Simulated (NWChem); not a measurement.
System: CH8AlP; SMILES of its parts P.[AlH2][CH3]

```xyz
11

Al    -0.8190     0.8281    -0.1018
H     -1.7776     0.7943     1.1869
H     -1.4947     0.5119    -1.5246
C      0.8377     1.9035    -0.0406
H      0.5866     2.9703    -0.1778
H      1.5506     1.6449    -0.8411
H      1.3658     1.8286     0.9246
P      0.0870    -1.5388     0.2393
H      0.7799    -1.8716     1.4319
H      1.0033    -2.0920    -0.6922
H     -0.8621    -2.5920     0.2486
```
Atoms are numbered in this order, from 1.

All runs use the structure optimised with PBE0/def2-SVP.

Give the principal values of the shielding tensors (ppm) of Al1, C4, P8 from B3LYP/6-31G* (spherical d), GIAO (NWChem), with their diamagnetic and paramagnetic parts as GIAO splits them.


```csv
atom,σ11,σ22,σ33,isotropic,diamagnetic,paramagnetic
Al1,451.0,453.9,527.5,477.5,797.2,-319.7
C4,194.9,202.6,206.4,201.3,247.7,-46.4
P8,535.5,543.8,544.0,541.1,967.9,-426.8
```
